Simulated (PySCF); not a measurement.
Compound: Hf(C5H4CN)Cl3, C6H4Cl3HfN (singlet state).
Bonds: Hf1–C2, Hf1–C5, Hf1–C6, Hf1–C7, Hf1–C8, Hf1–Cl13, Hf1–Cl14, Hf1–Cl15, C2–C3, C2–C5, C2–C8, C3–N4, C5–C6, C6–C7, C7–C8. Hydrogens: H9 on C5; H10 on C6; H11 on C7; H12 on C8.

Computed with PBE0-D3(BJ)/def2-SVP geometry optimisation, gas phase, def2 core potentials past Kr (PySCF 2.14.0).

Task: How far are the bound atoms from Hf1?

Result: 8 atoms: Cl15 2.345 Å, Cl14 2.345 Å, Cl13 2.346 Å, C6 2.509 Å, C7 2.513 Å, C2 2.514 Å, C5 2.518 Å, C8 2.522 Å. The nearest atom not counted as bound is H10, at 3.16 Å (others tie with it).

Task: List the angles at Hf1, the widest 15.

Result: 
| angle | degrees | distance of the outer atoms (Å) |
| --- | --- | --- |
| C2–Hf1–Cl14 | 140.9 | 4.58 |
| C6–Hf1–Cl13 | 138.9 | 4.55 |
| C7–Hf1–Cl15 | 137.8 | 4.53 |
| C8–Hf1–Cl15 | 131.6 | 4.44 |
| C5–Hf1–Cl13 | 129.0 | 4.39 |
| C5–Hf1–Cl14 | 119.0 | 4.19 |
| C8–Hf1–Cl14 | 116.9 | 4.15 |
| C7–Hf1–Cl13 | 108.2 | 3.94 |
| Cl13–Hf1–Cl15 | 106.3 | 3.75 |
| C6–Hf1–Cl15 | 106.1 | 3.88 |
| Cl13–Hf1–Cl14 | 106.1 | 3.75 |
| Cl14–Hf1–Cl15 | 105.0 | 3.72 |
| C2–Hf1–Cl15 | 98.8 | 3.69 |
| C2–Hf1–Cl13 | 96.2 | 3.62 |
| C6–Hf1–Cl14 | 89.2 | 3.41 |

Task: Describe the arrangement about Hf1 in numbers.

Result: Angles from 32.5° to 140.9°. Some of the bound atoms are bonded to each other. The Hf–C distances aren't all alike: 2.509 to 2.522 Å.

Task: What are the other bond lengths?

Result: C2–C3 1.424 Å; C2–C5, C2–C8 1.426 Å; C3–N4 1.159 Å; C5–C6, C7–C8 1.409 Å; C6–C7 1.422 Å. (A selection.)

Task: Give some angles away from the centre.

Result: Hf1–C2–C3 118.3°, Hf1–C2–C5 73.7°, C3–C2–C5 125.9°, C5–C2–C8 108.2°, C2–C3–N4 179.5°, Hf1–C5–C2 73.4°, Hf1–C5–C6 73.4°, C2–C5–C6 107.5°, Hf1–C6–C5 74.1°, Hf1–C6–C7 73.7°.

Task: What are the rotational constants (commonest isotopes, rigid rotor)?

Result: A = 753.1, B = 508.5, C = 477.7 MHz: an asymmetric top.

Point group: near Cs, missed by 0.16 Å at most; the miss may be what the optimiser left on a soft mode. Charge 0, singlet. Whether it is a minimum is left open (no frequencies).

The PBE0-D3(BJ)/def2-SVP geometry optimisation behind this (15 atoms in its input) took 6.9 min (wall time) on one thread of Arm Neoverse V1, with a peak memory of 1.1 GiB. The host was shared with other jobs, which can slow a run.
